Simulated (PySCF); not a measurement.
H8Al2N2, singlet, at a GFN2-xTB geometry (such geometries of metal compounds can be far from the true shape); PySCF with CCSD(T)/STO-3G.

Here is a job for PySCF.
```python
from pyscf import gto, scf, cc

mol = gto.M(
    atom='''
Al    1.39949262   -0.05426452   -0.08274767
Al   -1.40111395    0.05296653   -0.04945354
N     0.05337804    1.37265643    0.06906683
H     0.07660763    2.17480882   -0.56043430
H     0.07974619    1.76790285    1.01410143
H     2.23319363   -0.07263054    1.22511740
H     2.02818604   -0.09276494   -1.49292128
N    -0.05133783   -1.37102310    0.09728935
H    -0.08980404   -2.18537348   -0.51558383
H    -0.05442858   -1.74763430    1.05026356
H    -2.20249696    0.09720542    1.27784972
H    -2.06420809    0.06392672   -1.44427014
''',
    basis='sto-3g',
    verbose=4,
)

mf = scf.RHF(mol)
mf.kernel()

mycc = cc.CCSD(mf)
mycc.iterative_damping = 0.8
mycc.kernel()
et = mycc.ccsd_t()
print('E(CCSD(T)) = %.10f' % (mycc.e_tot + et))
```

It wrote (shortened):

```
PySCF version 2.14.0

[INPUT] verbose = 4
[INPUT] num. atoms = 12
[INPUT] num. electrons = 48
[INPUT] charge = 0
[INPUT] spin (= nelec alpha-beta = 2S) = 0
[INPUT] symmetry False subgroup None
[INPUT] Mole.unit = angstrom
[INPUT] Symbol           X                Y                Z      unit          X                Y                Z       unit  Magmom
[...]
nuclear repulsion = 219.40907313917
number of shells = 24
number of NR pGTOs = 108
number of NR cGTOs = 36
basis = sto-3g
ecp = {}

******** <class 'pyscf.scf.hf.RHF'> ********
method = RHF
initial guess = minao
damping factor = 0
level_shift factor = 0
DIIS = <class 'pyscf.scf.diis.CDIIS'>
diis_start_cycle = 1
diis_space = 8
diis_damp = 0
SCF conv_tol = 1e-09
SCF conv_tol_grad = None
SCF max_cycles = 50
direct_scf = True
direct_scf_tol = 1e-13
Set gradient conv threshold to 3.16228e-05
Initial guess from minao.
init E= -590.042849471621
[...]
cycle= 1 E= -590.294141931139  delta_E= -0.251  |g|= 0.375  |ddm|= 3.67
[...]
cycle= 2 E= -590.347585556722  delta_E= -0.0534  |g|= 0.109  |ddm|= 0.633
[...]
cycle= 3 E= -590.352066514404  delta_E= -0.00448  |g|= 0.0269  |ddm|= 0.174
[...]
cycle= 4 E= -590.352419201308  delta_E= -0.000353  |g|= 0.00156  |ddm|= 0.0554
[...]
cycle= 5 E= -590.352420567384  delta_E= -1.37e-06  |g|= 0.000268  |ddm|= 0.00319
[...]
cycle= 6 E= -590.35242060733  delta_E= -3.99e-08  |g|= 4.26e-05  |ddm|= 0.000574
[...]
cycle= 7 E= -590.352420608475  delta_E= -1.15e-09  |g|= 5.64e-06  |ddm|= 0.000103
[...]
cycle= 8 E= -590.352420608497  delta_E= -2.21e-11  |g|= 6.99e-07  |ddm|= 1.53e-05
[...]
Extra cycle  E= -590.3524206085  delta_E= -2.5e-12  |g|= 2.23e-07  |ddm|= 1.36e-06
converged SCF energy = -590.3524206085

******** <class 'pyscf.cc.ccsd.CCSD'> ********
CC2 = 0
CCSD nocc = 24, nmo = 36
max_cycle = 50
direct = 0
conv_tol = 1e-07
conv_tol_normt = 1e-05
diis_space = 6
diis_start_cycle = 0
diis_start_energy_diff = 1e+09
Init t2, MP2 energy = -590.536706924719  E_corr(MP2) -0.184286316218839
Init E_corr(CCSD) = -0.184286316218864
cycle = 1  E_corr(CCSD) = -0.208489390727742  dE = -0.0242030745  norm(t1,t2) = 0.0578219
cycle = 2  E_corr(CCSD) = -0.220571485925375  dE = -0.0120820952  norm(t1,t2) = 0.0272344
cycle = 3  E_corr(CCSD) = -0.231834930511214  dE = -0.0112634446  norm(t1,t2) = 0.01342
cycle = 4  E_corr(CCSD) = -0.231954893689025  dE = -0.000119963178  norm(t1,t2) = 0.00119285
cycle = 5  E_corr(CCSD) = -0.23196080078935  dE = -5.90710032e-06  norm(t1,t2) = 0.000312908
cycle = 6  E_corr(CCSD) = -0.231964290653883  dE = -3.48986453e-06  norm(t1,t2) = 5.50084e-05
cycle = 7  E_corr(CCSD) = -0.231967035283705  dE = -2.74462982e-06  norm(t1,t2) = 9.74093e-06
cycle = 8  E_corr(CCSD) = -0.231966616215359  dE = 4.19068345e-07  norm(t1,t2) = 2.90733e-06
cycle = 9  E_corr(CCSD) = -0.231966496211938  dE = 1.20003421e-07  norm(t1,t2) = 7.13778e-07
cycle = 10  E_corr(CCSD) = -0.231966523636802  dE = -2.74248636e-08  norm(t1,t2) = 2.44148e-07
CCSD converged
E(CCSD) = -590.5843871321368  E_corr = -0.2319665236368016
CCSD(T) correction = -0.00361371086290531
E(CCSD(T)) = -590.5880008430
```
